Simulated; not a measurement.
Reaction (formal exchange of groups at a Te–Si bond): `Cl[Si](Cl)(Cl)[TeH]` + `C=C=O` → `O=C=C[TeH]` + `Cl[SiH](Cl)Cl`

Calculated with an electronic-structure code (gas phase, PBE0-D4/def2-TZVP geometries, no zero-point term in ΔE). CCSD(T)/CBS is the MP2 limit (def2-TZVPP, def2-QZVPP) plus CCSD(T) − MP2 in def2-TZVPP, frozen cores. This one scheme is used for every species. def2 core potentials past Kr. For Te outer-core shells are correlated without core-valence functions, which leaves a few kJ/mol of doubt a bond.

| species | CCSD(T)/CBS(def2) energy (Eh) |
| --- | --- |
| `Cl[Si](Cl)(Cl)[TeH]` | -1936.91665 |
| `C=C=O` | -152.43640 |
| `O=C=C[TeH]` | -420.15634 |
| `Cl[SiH](Cl)Cl` | -1669.16736 |

**Question.** Work out ΔE.

**Answer.** ΔE = (-420.15634) + (-1669.16736) − (-1936.91665) − (-152.43640) = 0.02935 Eh = +18.4 kcal/mol.

**Question.** What do rigid-rotor, harmonic-oscillator terms from PBE0-D4/def2-TZVP frequencies (298.15 K, 1 bar) make of the CCSD(T)/CBS value? (An estimate is asked.)

**Answer.** The calculation gave: ΔZPE = -0.2 kcal/mol, ΔH = +17.5 kcal/mol, ΔS = -4 J/(mol·K), ΔG = +17.8 kcal/mol.

Largest T1 diagnostic among the species: 0.016.

From BLYP to BHLYP (50 % exact exchange), in def2-TZVPP and without D4, ΔE moves by +0.9 kcal/mol. Leaving LDA and LC-ωPBE aside and taking each functional with its dispersion term where it has one, the values, not all of them listed here, spread over 2.8 kcal/mol, from B2PLYP to HSE06-D4. LDA lies +1.3 kcal/mol from PBE without D4.

Wall-clock times of runs on species here (5 to 6 atoms): LC-wPBE/def2-TZVPP single point (2 runs), 1.2 to 1.9 s each; PBE0-D4/def2-TZVP vibrational analysis (4 runs), 21 s to 2 min each. They ran on 2 to 4 threads of Arm Neoverse V2 (where recorded). Some hosts were shared with other jobs. The program was a development build.
